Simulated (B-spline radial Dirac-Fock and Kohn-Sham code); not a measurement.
## How core holes in Pa⁷⁺ decay

System: the Pa⁷⁺ ion, [Xe] 4f14 5d10 6s2 6p4.

Level of theory: independent-particle radiative and Coulomb Auger rates from relativistic LDA hole-state orbitals, with Dirac-Fock energies; a B-spline atomic structure program.

Partial widths are in eV. Coster-Kronig decay leaves a hole in the same principal shell; its rates are the weakest part of the model, often 1.5 to 2.5 times too large and more for N holes. Holes without an open Auger channel, or with an unreliable SCF state, are not listed.

| hole | radiative | Auger | Coster-Kronig | total | fluorescence yield | lifetime (fs) |
| --- | --- | --- | --- | --- | --- | --- |
| 1s | 86.9 | 2.02 | 0 | 89.0 | ? | ? |
| 2s | 2.32 | 2.23 | 11.1 | 15.7 | 0.148 | 0.0420 |
| 2p1/2 | 4.01 | 3.10 | 0.847 | 7.96 | 0.504 | 0.0826 |
| 2p3/2 | 3.40 | 4.54 | 0 | 7.94 | 0.428 | 0.0829 |
| 3s | 0.108 | 1.61 | 17.2 | 18.9 | 0.00569 | 0.0348 |
| 3p1/2 | 0.118 | 1.71 | 12.5 | 14.3 | 0.00827 | 0.0460 |
| 3p3/2 | 0.131 | 2.36 | 8.05 | 10.5 | 0.0125 | 0.0624 |
| 3d3/2 | 0.165 | 3.21 | 0.00978 | 3.38 | 0.0488 | 0.195 |
| 3d5/2 | 0.153 | 3.43 | 0 | 3.58 | 0.0428 | 0.184 |
| 4s | 0.00599 | 0.403 | 9.49 | 9.90 | 0.000605 | 0.0665 |
| 4p1/2 | 0.00769 | 0.429 | 7.98 | 8.42 | 0.000914 | 0.0782 |
| 4p3/2 | 0.00553 | 0.486 | 6.05 | 6.54 | 0.000845 | 0.101 |
| 4d3/2 | 0.00370 | 0.601 | 4.71 | 5.32 | 0.000696 | 0.124 |
| 4d5/2 | 0.00287 | 0.678 | 4.26 | 4.94 | 0.000581 | 0.133 |
| 4f5/2 | 0.000112 | 0.0551 | 0 | 0.0552 | 0.00202 | 11.9 |
| 4f7/2 | 0.000102 | 0.0533 | 0 | 0.0534 | 0.00191 | 12.3 |

**Question.** What are the fluorescence yield and the lifetime of the 1s hole?

**Answer.** The yield is the radiative width over the total, 0.977, and the lifetime is ħ/Γ = 0.00740 fs.

Values without a named source are computed, but for edge energies of neutral atoms, which are taken from tables.
